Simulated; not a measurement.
Reaction (substitution at a C–C bond): `CC(N)CN` + `N[SiH3]` → `NCN[SiH3]` + `CCN`

Calculated with an electronic-structure code (gas phase, PBE0-D4/def2-TZVP geometries, no zero-point term in ΔE). CCSD(T)/CBS adds triple-zeta CCSD(T) − MP2 to the extrapolated MP2 energy (def2 sets, frozen cores). This one scheme is used for every species. DFT in def2-TZVPP. Each species was taken in one conformer, which may not be the lowest.

| species | PBE-D4 energy (Eh) |
| --- | --- |
| `CC(N)CN` | -229.63462 |
| `N[SiH3]` | -347.07433 |
| `NCN[SiH3]` | -441.65212 |
| `CCN` | -135.04570 |

(1) Work out ΔE.

Largest T1 diagnostic among the species: 0.010.

Answers

(1) ΔE = (-441.65212) + (-135.04570) − (-229.63462) − (-347.07433) = 0.01113 Eh = +29.2 kJ/mol. CCSD(T)/CBS gives +36.5 kJ/mol.

In def2-TZVPP, CCSD(T) changes the Hartree–Fock value by +13.5 kJ/mol (the triples alone add +1.6 kJ/mol) and MP2 changes it by +16.7 kJ/mol. The D4 term adds +4.6 kJ/mol with B3LYP and +2.5 kJ/mol with PBE0; it sums over pairs of atoms, weighted by their polarisabilities, and B3LYP, whose exchange is more repulsive, gets the larger term.

B3LYP here is the variant with VWN-RPA as its local correlation; programs differ in this.

Wall times of runs on species here (7 to 15 atoms): PBE-D4/def2-TZVPP single point (4 runs), 0.65 to 2.1 s each; CCSD(T)/def2-TZVPP single point (4 runs), 3.6 s to 2.8 min each. They ran on 2 to 4 threads of Arm Neoverse V2 or Intel Xeon 6975P-C (where recorded). Some hosts were shared, and the program was a development build.
